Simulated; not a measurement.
A set of 12 reactions (isomerisation), with CCSD(T)/CBS values in kJ/mol:

```csv
reaction,ΔE
`CC[O][AlH][F]` → `[CH3][Al]([F])[CH2]O`,126.8
`C[C@@H]1CC[C@H](C)C1` → `CC/C=C(\C)CC`,61.4
`N[SiH](O)[SiH2]O` → `O[SiH](O)N[SiH3]`,-103.4
`CO[SiH](C)N` → `NCOC[SiH3]`,306.5
`C[Si]N([SiH3])[SiH3]` → `[SiH3]/N=C\[SiH2][SiH3]`,173.2
`N[SiH2]/N=C(/N)F` → `NC1(F)N[SiH2]N1`,71.0
`C[SiH2]C(F)(F)Cl` → `FC[SiH](F)CCl`,-169.8
`[SiH3][CH](S)[GaH2]` → `C[SiH](S)[GaH2]`,-114.6
`C#CCNC` → `CCC1=NC1`,-31.9
`OC(O)=C[SiH3]` → `C=C[SiH](O)O`,-298.3
`OC(O)=C[SiH3]` → `OC1CO[SiH2]1`,-27.3
`C[C@@H]1C=N[Si@H]1F` → `C=N/C(F)=C/[SiH3]`,275.1
```

Program: an electronic-structure code. Geometries: PBE0-D4/def2-TZVP. ΔE: electronic, gas phase. CBS: MP2 limit from def2 TZ/QZ plus the TZ coupled-cluster correction, frozen cores. Double bonds are as drawn, so ΔE can hold a change between cis and trans. Functionals use def2-TZVPP. B3LYP here is the variant with VWN-RPA as its local correlation; programs differ in this. For Ga outer-core shells are correlated without core-valence functions, which leaves a few kJ/mol of doubt a bond. Scalar relativity is left out up to krypton. Each species was taken in one conformer, which may not be the lowest. Close contacts that the SMILES don't draw, and that count in the energies: Ga···S 2.58 Å in `[SiH3][CH](S)[GaH2]`; Ga···S 2.78 Å in `C[SiH](S)[GaH2]`.

(1) Give the mean, mean absolute and largest difference (level minus CCSD(T)/CBS, kJ/mol) for: PBE-D4, r2SCAN-D4, PBE0-D4, ωB97X-V, ωB97M-V, B2PLYP, r2SCAN, B3LYP, SCS-MP2/def2-TZVPP, CCSD(T)/def2-TZVPP, HF/def2-QZVPP, SCS-MP2/def2-QZVPP, HF/CBS(def2), MP2/CBS(def2). (An estimate is asked.)

The largest T1 diagnostic in the set is 0.014, for `[SiH3]/N=C\[SiH2][SiH3]` (customary mark 0.02).

CCSD(T)/CBS is a level of theory with its own doubt, and the functionals carry their triple-zeta basis error, so these figures describe this set and don't rank the functionals.

## Answers

(1) Computed: 
```json
{"level": "PBE-D4", "mean": "-1.8", "mean absolute": "22.2", "largest": "46.0"}
{"level": "r2SCAN-D4", "mean": "0.3", "mean absolute": "13.6", "largest": "27.4"}
{"level": "PBE0-D4", "mean": "-0.4", "mean absolute": "14.2", "largest": "36.1"}
{"level": "ωB97X-V", "mean": "-0.4", "mean absolute": "9.5", "largest": "25.5"}
{"level": "ωB97M-V", "mean": "1.5", "mean absolute": "6.0", "largest": "16.7"}
{"level": "B2PLYP", "mean": "-0.1", "mean absolute": "7.7", "largest": "19.8"}
{"level": "r2SCAN", "mean": "0.2", "mean absolute": "13.9", "largest": "27.6"}
{"level": "B3LYP", "mean": "-2.1", "mean absolute": "15.3", "largest": "-34.3"}
{"level": "SCS-MP2/def2-TZVPP", "mean": "1.0", "mean absolute": "3.8", "largest": "9.7"}
{"level": "CCSD(T)/def2-TZVPP", "mean": "-0.2", "mean absolute": "3.8", "largest": "-8.0"}
{"level": "HF/def2-QZVPP", "mean": "0.4", "mean absolute": "12.8", "largest": "26.0"}
{"level": "SCS-MP2/def2-QZVPP", "mean": "1.1", "mean absolute": "5.1", "largest": "8.7"}
{"level": "HF/CBS(def2)", "mean": "0.4", "mean absolute": "12.8", "largest": "26.2"}
{"level": "MP2/CBS(def2)", "mean": "3.2", "mean absolute": "7.3", "largest": "22.8"}
```

Wall times of runs on species here (11 to 21 atoms): PBE-D4/def2-TZVPP single point (23 runs), 1.4 to 4.3 s each on 2 to 4 threads, plus one NVIDIA H100 GPU for 2 of the runs; r2SCAN-D4/def2-TZVPP single point (23 runs), 2.1 to 7 s each on 2 to 4 threads, plus one NVIDIA H100 GPU for 2 of the runs; wB97X-V/def2-TZVPP single point (23 runs), 3.3 to 13 s each on 2 to 4 threads, plus one NVIDIA H100 GPU for 2 of the runs; wB97M-V/def2-TZVPP single point (23 runs), 4.7 to 17 s each on 2 to 4 threads, plus one NVIDIA H100 GPU for 2 of the runs; PBE0-D4/def2-TZVP relaxation (23 runs), 18 s to 2.2 min each on 2 to 4 threads, plus one NVIDIA H100 GPU for 2 of the runs; CCSD(T)/def2-TZVPP single point (23 runs), 18 s to 14 min each on 2 to 4 threads, plus one NVIDIA H100 GPU for 2 of the runs. They ran on various AMD EPYC, Arm Neoverse and Intel Xeon processors. The hosts and some GPUs were shared, and the program was a development build.
